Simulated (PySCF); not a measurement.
Level of theory: PySCF 2.14.0, delta-SCF UKS SCAN, pcX-2 on the ionised atom, pcseg-1 elsewhere, spin-free X2C. Geometries: PBE0-D3(BJ)/def2-SVP; isolated species, one conformer each. Values against the vacuum level.

Problem. Order these sites by rising C 1s binding energy.
A. C3 in `[Cl:1][CH:2]1[CH2:3][CH2:4]1`
B. C4 in `[CH2:1]=[CH:2][CH2:3][C@H:4]1[CH2:5][SiH2:6][O:7][SiH2:8]1`
C. C1 in `[CH2:1]=[C:2]([CH3:3])[C@H:4]1[CH2:5][SiH2:6][O:7][SiH2:8]1`
D. C4 in `[CH3:1][O:2][C:3]1([CH:4]([F:5])[F:6])[CH2:7][SiH2:8][CH2:9]1`
E. C5 in `[CH3:1][C@@H:2]1[CH2:3][SiH2:4][C@@H:5]([F:6])[C@H:7]([F:8])[O:9]1`

Solution. C (289.57 eV), B (290.19 eV), A (291.13 eV), E (292.49 eV), D (295.34 eV).

From the lowest up, the atoms are bonded to: C (double bond) and 2 H (289.57); 2 C, H and Si (290.19); 2 C and 2 H (291.13); F, C, H and Si (292.49); 2 F, C and H (295.34).

Timing: 5 timed runs behind this (inputs of 9 to 20 atoms) took 10 s to 6.1 min of wall time each (median 2.5 min), on one thread of various Arm Neoverse and Intel Xeon processors (where recorded). Some hosts were shared with other jobs, which can slow a run.
